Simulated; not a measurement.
Basis sets compared for trans-Ni(CN)2(CO)2 (NiC₄N₂O₂). Charge 0, multiplicity 1. Geometry B3LYP-D4/def2-SVP. The program on 4 threads of Intel Xeon 6975P-C on a shared host; times are rough, and most runs start from earlier orbitals.

```xyz
9

C     0.047    1.788    0.564
C     0.668   -0.527    1.615
C    -0.048   -1.788   -0.564
C    -0.668    0.527   -1.615
N     0.076    2.898    0.914
N    -0.078   -2.898   -0.914
Ni    0.000    0.000    0.000
O     1.081   -0.853    2.612
O    -1.080    0.853   -2.613
```

The restricted singlet is unstable towards broken spin symmetry in Hartree–Fock (as tested in another run); at PBE-D4/def2-SVP, PBE-D4/def2-TZVP, PBE0-D4/def2-SVP, PBE0-D4/def2-TZVP this wasn't settled. No other spin state of charge 0 was run.

Binding counts from free atoms (C triplet, N quartet, Ni triplet, O triplet) in the same basis, without a counterpoise term.

```json
{"level": "PBE-D4/def2-SVP", "functions": "143", "energy (Eh)": "-1919.5242", "HOMO (eV)": "-7.34", "LUMO (eV)": "-4.55", "binding per atom (eV)": "5.95", "wall time": "0.85 s"}
{"level": "PBE0-D4/def2-SVP", "functions": "143", "energy (Eh)": "-1919.4687", "HOMO (eV)": "-9.09", "LUMO (eV)": "-3.71", "binding per atom (eV)": "5.47", "wall time": "1.3 s"}
```

Question: Estimate the rows for PBE-D4/def2-TZVP (with forces), PBE0-D4/def2-TZVP.

Answer: 
| level | functions | energy (Eh) | HOMO (eV) | LUMO (eV) | binding per atom (eV) | wall time |
| --- | --- | --- | --- | --- | --- | --- |
| PBE-D4/def2-TZVP (with forces) | 293 | -1920.2241 | -7.64 | -4.75 | 5.80 | 2.2 s |
| PBE0-D4/def2-TZVP | 293 | -1920.1620 | -9.27 | -3.86 | 5.37 | 3.5 s |
